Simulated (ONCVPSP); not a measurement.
## Before and after: ONCV potential for thorium

| Property | Result |
| --- | --- |
| Element | Th (Z = 90) |
| Generator | ONCVPSP 4.0.1 |
| Type | optimised norm-conserving Vanderbilt (ONCV) |
| Functional | PBE |
| Relativity | fully relativistic |
| Frozen core | [Xe] 4f14 |
| Valence charge | 22 |
| Reference configuration | 5d10 6s2 6p6 6d2 7s2 |
| Partial waves | 6s+7s: rc 2.45 bohr, ncon 3, nbas 7, qcut 6 1/bohr, 2 projectors; 6p: rc 2.55 bohr, ncon 4, nbas 7, qcut 6.5 1/bohr, 2 projectors, debl 2.7 Ha; 5d+6d: rc 1.55 bohr, ncon 3, nbas 8, qcut 11.7 1/bohr, 2 projectors; f scattering state at 0.02 Ha: rc 2.70 bohr, ncon 4, nbas 7, qcut 4.5 1/bohr, 1 projector |
| Local potential | polynomial inside 1.40 bohr (lpopt 1, dvloc0 3 Ha) |
| Core correction | Teter function, fcfact 4.5, rcfact 1.1 |

Open shells are filled in proportion to 2j + 1.

In the f channel the program set the typed energies aside and used -0.125 Ha (j = l + 1/2; the other j can differ).

All-electron outer shells of the reference configuration (PBE, scalar-relativistic, ld1.x):

```
shell  level (eV)  outermost node (bohr)  outermost maximum (bohr)
   5d      -90.90                   0.44                      0.83
   6s      -45.89                   0.81                      1.42
   6p      -23.33                   0.93                      1.67
   7s       -4.41                   1.82                      3.53
   6d       -3.08                   1.13                      2.43
```

Change: all radii but the core radius scaled by about 1.26 (s 3.08, p 3.20, d 1.94, f 3.40 bohr); local potential polynomial inside 1.76 bohr (lpopt 1, dvloc0 3 Ha).

Cutoffs: the cutoffs (Ha) at which the residual kinetic energy of the hardest occupied pseudo-wave falls to 1 and 0.1 mHa per electron; they do not see the model core or the augmentation charge, which bear on the density cutoff. Errors are all-electron minus pseudo energies relative to the spin-unpolarised reference configuration.

Task: What does the change do?

Result: The potential gets softer (41 Ha and 48 Ha → 37 Ha and 43 Ha); the lowest positive-energy flag moves from s at 32.0 eV to none; of the 4 tests that both files solve, the error grows in 3 and shrinks in 0 by more than 15 % and 0.3 meV (median size 0.7 → 1.6 meV); neither file shows a bound ghost. A larger radius leaves more room for a smooth pseudo-wave, so fewer plane waves are needed. More of the atom is replaced by a form fitted at one configuration, so other configurations suffer.

| quantity | base | changed |
| --- | --- | --- |
| cutoff, loose | 41 Ha | 37 Ha |
| cutoff, tight | 48 Ha | 43 Ha |
| loose cutoff by channel | s 11 Ha, p 12 Ha, d 41 Ha | s 8.1 Ha, p 8.9 Ha, d 37 Ha |
| bound ghosts | none | none |
| GHOST(+) flags under 300 eV | s at 32.0 eV, p3/2 at 134.9 eV | none |
| error for 5d10 6s2 6p6 6d2 7s1, meV [ΔE 6.89 eV] | -0.2 | -0.6 |
| error for 5d10 6s2 6p6 6d2 7s0, meV [ΔE 19.07 eV] | -1.5 | -3.7 |
| error for 5d10 6s2 6p6 6d1 7s0, meV [ΔE 37.84 eV] | -1.1 | -2.7 |
| error for 5d10 6s2 6p6 6d1 7s2, meV [ΔE 6.19 eV] | 0.0 | 0.0 |
| rms error of d²Exc/dni dnj with the model core, mHa | 4.01 | 4.01 |

Of two timed runs behind this, the shorter took 9.1 s of wall time and the longer 9.6 s, on one thread (processor not recorded).
